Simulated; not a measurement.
All-electron atom: P+ in [Ne] 3s2 3p2.

Method: non-relativistic Kohn-Sham, SCAN, spin-unpolarised, spherical densities, point nucleus; meta-GGA in the generalised Kohn-Sham scheme; computed with a radial shooting solver on a logarithmic mesh with Libxc functionals.

Energy parts (eV):
total: -9274.991
kinetic: 9262.885
electron-nucleus: -21937.896
Hartree: 4021.132
exchange-correlation: -621.112

Orbitals (lengths in bohr, moments of r in powers of bohr):
\begin{tabular}{lrrr}
orbital & occ. & eigenvalue (eV) & <r^2> \\ \hline
1s & 2 & -2101.074 & 0.01455 \\
2s & 2 & -188.2958 & 0.3211 \\
2p & 6 & -137.7774 & 0.2941 \\
3s & 2 & -23.7496 & 3.898 \\
3p & 2 & -14.2741 & 5.319 \\
\end{tabular}

The highest occupied level is 3p at -14.274 eV. The density falls to 0.001 e/bohr^3 at r = 3.84 bohr. Virial ratio -V/T = 2.00131.

The run behind this took 0.11 s on one thread (processor not recorded).
